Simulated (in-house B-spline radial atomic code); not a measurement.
Ionisation energies along the 15-electron series, configuration [Ne] 3s2 3p3, as differences of self-consistent energies. NIST's values go from ground level to ground level; the uncertainty of those that are theory runs from under 0.1 % in few-electron ions to several per cent in heavy many-electron ones. Computed with a B-spline radial code for spherical atoms: non-relativistic Hartree-Fock, average of the configuration, point nuclei.

This level leaves out relativity, spin-orbit splitting included, which matters for heavy ions.

| ion | configuration after | ionisation energy (eV) | IE/(q+1)² (eV) | -ε less Coulomb ΔSCF (eV) | tabulated value (eV) | tabulated kind | computed minus tabulated (eV) |
| --- | --- | --- | --- | --- | --- | --- | --- |
| Cf83+ | [Ne] 3s2 3p2 | 11463.1 | 1.6246 | 0.62401 | 11820 | tabulated theory | -357 |
| Es84+ | [Ne] 3s2 3p2 | 11728.2 | 1.6233 | 0.62422 | 12110 | tabulated theory | -382 |
| Fm85+ | [Ne] 3s2 3p2 | 11996.4 | 1.622 | 0.62443 | 12390 | tabulated theory | -394 |
| Md86+ | [Ne] 3s2 3p2 | ? | ? | ? | ? | tabulated theory | ? |
| No87+ | [Ne] 3s2 3p2 | 12541.7 | 1.6195 | 0.62483 | 12980 | tabulated theory | -438 |
| Lr88+ | [Ne] 3s2 3p2 | ? | ? | ? | ? | tabulated theory | ? |
| Rf89+ | [Ne] 3s2 3p2 | 13099.2 | 1.6172 | 0.62522 | 13600 | tabulated theory | -501 |
| Db90+ | [Ne] 3s2 3p2 | ? | ? | ? | ? | tabulated theory | ? |
| Sg91+ | [Ne] 3s2 3p2 | 13668.7 | 1.6149 | 0.62559 | 14200 | tabulated theory | -531 |
| Bh92+ | [Ne] 3s2 3p2 | 13958.0 | 1.6138 | 0.62577 | 14500 | tabulated theory | -542 |
| Hs93+ | [Ne] 3s2 3p2 | 14250.4 | 1.6128 | 0.62594 | 14800 | tabulated theory | -550 |
| Mt94+ | [Ne] 3s2 3p2 | 14545.7 | 1.6117 | 0.62612 | 15100 | tabulated theory | -554 |
| Ds95+ | [Ne] 3s2 3p2 | 14844.1 | 1.6107 | 0.62629 | 15500 | tabulated theory | -656 |

Fill in the row of Md86+.

ionisation energy (eV): 12267.5; IE/(q+1)² (eV): 1.6208; -ε less Coulomb ΔSCF (eV): 0.62463; tabulated value (eV): 12680; computed minus tabulated (eV): -412.

Fill in the row of Lr88+.

ionisation energy (eV): 12818.9; IE/(q+1)² (eV): 1.6183; -ε less Coulomb ΔSCF (eV): 0.62502; tabulated value (eV): 13300; computed minus tabulated (eV): -481.

Fill in the row of Db90+.

ionisation energy (eV): 13382.4; IE/(q+1)² (eV): 1.616; -ε less Coulomb ΔSCF (eV): 0.6254; tabulated value (eV): 13900; computed minus tabulated (eV): -518.

Timing: 26 timed runs behind this took 0.03 to 0.04 s of wall time each (median 0.04 s), on one thread (processor not recorded).
